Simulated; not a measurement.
Cost and error against full CI for H2Li2 (multiplicity 1, 22 basis functions): one start relaxed (with any descent from a saddle) and its vibrations computed at each level with the program in 6-31G; no orbitals frozen. Costs are ratios of processor time on one shared machine, given to one figure, and levels within a factor of 2 count as equal; they include the program's searches for a lower electronic state, finite-difference vibrations and, for the cheapest levels, a share of start-up time; FCI started from the CCSD(T) geometry, which already met the force tolerance (0.004 eV/Å) and was left unchanged, so the FCI cost is a lower bound and CCSD(T)'s zero bond-length error means agreement only within that tolerance. The cheapest run took about 5 core-seconds; the ratios of the correlated levels grow steeply with the size of the molecule.

End geometry at FCI (restricted):

```xyz
4

Li     0.0000     1.2089     0.0000
H      1.3895     0.0000     0.0000
Li     0.0000    -1.2089     0.0000
H     -1.3895     0.0000     0.0000
```
Charge 0, spin multiplicity 1.

```csv
level,relative cost,geometry steps,largest bond-length error (Å),"mean absolute wavenumber error, modes matched by rank (cm⁻¹)"
HF,1,6,0.020,42
MP2,1,7,0.012,24
CCSD(T),2,7,0.000,0
r2SCAN,3,7,0.029,24
FCI,500,1,zero by definition,zero by definition
```

FCI costs about 500 times the cheapest level here. Below it, the mean wavenumber error runs from 0 cm⁻¹ (CCSD(T)) to 42 cm⁻¹ (HF).

Full CI is exact within this basis, and small bases are far from the limit.

FCI: Full CI is exact only within this basis, and gives the lowest state of the symmetry of its starting determinant.
